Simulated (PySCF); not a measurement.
A mixed set of molecules.

All values: PBE0/def2-SVPD (PySCF) at GFN2-xTB geometries, gas phase, one conformer each. Core orbitals are frozen in the response; Δα² is half the sum of the squared differences of the principal polarisabilities. Dipoles and anisotropies that the point group forbids are given as zero.

(1) Rank by HOMO–LUMO gap, lowest first.
A. `[H]/N=C(\C)CN=C`
B. `c1c([SiH3])cncp1`
C. `[SiH4]`
D. `[H]/N=C\[C@@H]1CCN1`
E. `O=C=C(/C=C/F)CF`
F. `CP1(=O)CC1`

(2) Rank by dipole moment, highest first.
A. `[SiH3]c1cncpc1`
B. silane (`[SiH4]`)
C. `C1P(C1)(=O)C`
D. `[H]/[N:1]=[CH:2]\[C@@H:3]1[CH2:4][CH2:5][NH:6]1` with N1–C2–C3–C4 100°, C2–C3–C4–C5 -127°, C3–C4–C5–N6 12°, C4–C5–N6–C3 -12°, C2–C3–N6–C5 130°
E. `[CH3:1][N:2]1[CH2:3][CH2:4][CH:5]=[N:6]1` with C1–N2–C3–C4 154°, N2–C3–C4–C5 -11°, C3–C4–C5–N6 6°, C1–N2–N6–C5 -152°
F. `[CH3:1][S:2][Si:3]([NH2:4])([NH2:5])[F:6]` with C1–S2–Si3–N4 -169°, S2–Si3–N4–H -53° and 83°, S2–Si3–N5–H 49° and -171°

(3) Rank by polarisability anisotropy Δα, highest first.
A. `[CH3:1][N:2]1[CH2:3][CH2:4][CH:5]=[N:6]1` with C1–N2–C3–C4 154°, N2–C3–C4–C5 -11°, C3–C4–C5–N6 6°, C1–N2–N6–C5 -152°
B. `CP1(=O)CC1`
C. `[O:1]=[C:2]=[C:3](/[CH:4]=[CH:5]/[F:6])[CH2:7][F:8]` with C2–C3–C4–C5 -171°, C2–C3–C7–F8 107°
D. `[H]/[N:6]=[C:4](/[CH2:3][N:2]=[CH2:1])[CH3:5]` with C1–N2–C3–C4 121°, N2–C3–C4–C5 54°
E. silane (`[SiH4]`)
F. `[SiH3]C1=CN=CP=C1`

Results:

(1) E (5.03 eV), B (5.17 eV), A (6.75 eV), D (7.01 eV), F (7.47 eV), C (10.50 eV).

(2) C (4.30 D), D (3.72 D), E (2.12 D), F (1.78 D), A (1.57 D), B (0.00 D).

(3) F (8.93 Å³), C (7.25 Å³), A (3.99 Å³), D (3.44 Å³), B (2.16 Å³), E (0.00 Å³).

All values together:

```
             SMILES    formula  μ (D)  HOMO (eV)  LUMO (eV)  α (Å³)  Δα (Å³)  electrons  α per electron (Å³)
         CP1(=O)CC1     C3H7OP   4.30      -7.12       0.36    9.00     2.16         48                0.187
      CS[Si](N)(N)F  CH7FN2SSi   1.78      -6.93       0.18   11.05     3.15         66                0.167
     [SiH3]c1cncpc1   C4H6NPSi   1.57      -7.12      -1.96   15.37     8.93         66                0.233
[H]/N=C\[C@@H]1CCN1     C4H8N2   3.72      -6.95       0.05    8.99     2.27         46                0.195
    [H]/N=C(\C)CN=C     C4H8N2   0.99      -7.31      -0.56    9.65     3.44         46                0.210
    O=C=C(/C=C/F)CF    C5H4F2O   1.80      -6.64      -1.62    9.92     7.25         60                0.165
             [SiH4]       SiH4   0.00      -9.90       0.60    4.55     0.00         18                0.253
          CN1CCC=N1     C4H8N2   2.12      -5.73       0.35    9.35     3.99         46                0.203
```

Conformers: `[CH3:1][S:2][Si:3]([NH2:4])([NH2:5])[F:6]` with C1–S2–Si3–N4 -169°, S2–Si3–N4–H -53° and 83°, S2–Si3–N5–H 49° and -171°; `[H]/[N:1]=[CH:2]\[C@@H:3]1[CH2:4][CH2:5][NH:6]1` with N1–C2–C3–C4 100°, C2–C3–C4–C5 -127°, C3–C4–C5–N6 12°, C4–C5–N6–C3 -12°, C2–C3–N6–C5 130°; `[H]/[N:6]=[C:4](/[CH2:3][N:2]=[CH2:1])[CH3:5]` with C1–N2–C3–C4 121°, N2–C3–C4–C5 54°; `[O:1]=[C:2]=[C:3](/[CH:4]=[CH:5]/[F:6])[CH2:7][F:8]` with C2–C3–C4–C5 -171°, C2–C3–C7–F8 107°; `[CH3:1][N:2]1[CH2:3][CH2:4][CH:5]=[N:6]1` with C1–N2–C3–C4 154°, N2–C3–C4–C5 -11°, C3–C4–C5–N6 6°, C1–N2–N6–C5 -152°.

Question: How closely does the mean polarisability follow the number of electrons in this set?

Answer: The correlation coefficient is 0.88; α per electron runs from 0.165 to 0.253 Å³.

Time and hardware: 8 timed runs behind this (TDDFT PBE0/def2-SVPD; inputs of 5 to 14 atoms) took 1.6 to 82 s of wall time each (median 19 s), on one thread of various AMD EPYC, Arm Neoverse and Intel Xeon processors (where recorded). Some hosts were shared with other jobs.
